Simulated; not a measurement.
Cost and result up the ladder for InMe2(OH) (C₂H₇InO) (11 atoms). Charge 0, multiplicity 1. Geometry: PBE-D4/def2-SVP.

Cartesian coordinates in Å:
```
In -0.241 0.099 0.049
C 0.614 1.737 -1.088
H 1.688 1.875 -0.862
H 0.054 2.659 -0.843
H 0.501 1.523 -2.169
C 0.447 -1.844 0.762
H 0.734 -2.473 -0.103
H -0.349 -2.353 1.338
H 1.336 -1.705 1.407
O -2.168 0.598 0.507
H -2.615 -0.115 1.002
```

The program on 4 threads of Arm Neoverse V2 on a shared host. Times are rough, and most runs start from the orbitals of an earlier one. ωB97M-V/def2-TZVP serves as the yardstick here, not as an exact answer. Differences are given only for rows in sets of like size (and for xTB, whose basis is part of the method), since another set adds its own error. Binding counts from free atoms at the same level (In doublet, C triplet, H doublet, O triplet; other spins of the atoms weren't run), without zero-point energy or a counterpoise term.

In the def2 sets In takes a core potential, while STO-3G treats all electrons; there is no spin–orbit coupling. LC-ωPBE has ω = 0.4 bohr⁻¹. HSE06 is defined as in plane-wave codes, on full-range PBE exchange. Correlated methods freeze 7 core orbitals; core or outer-core shells of In are correlated, in sets that lack core-valence functions.

Correlated methods converge slowly with the basis.

```tsv
level	functions	wall time	binding energy per atom (eV)	difference from ωB97M-V/def2-TZVP (eV)
HF/STO-3G	49	0.25 s	3.40	–
PBE-D4/def2-SVP	103	0.65 s	3.59	–
PBE0-D4/def2-SVP	103	0.85 s	3.53	–
PBE-D4/def2-TZVP (with forces)	185	1.4 s	3.60	0.04
LC-ωPBE/def2-TZVP	185	1.5 s	3.54	-0.01
PBE0-D4/def2-TZVP	185	1.6 s	3.53	-0.02
HSE06-D4/def2-TZVP	185	1.7 s	3.54	-0.02
PBE-D4/def2-TZVPD	233	1.8 s	3.60	0.05
r2SCAN-D4/def2-TZVP	185	2.2 s	3.55	0.00
PBE0-D4/def2-TZVPD	233	2.4 s	3.54	-0.01
r2SCAN-D4/def2-TZVPD	233	3.4 s	3.56	0.00
ωB97M-V/def2-TZVP	185	5.5 s	3.55	0.00
ωB97X-V/def2-TZVP	185	5.5 s	3.55	0.00
CCSD(T)/def2-TZVP	185	47 s	3.43	-0.12
```
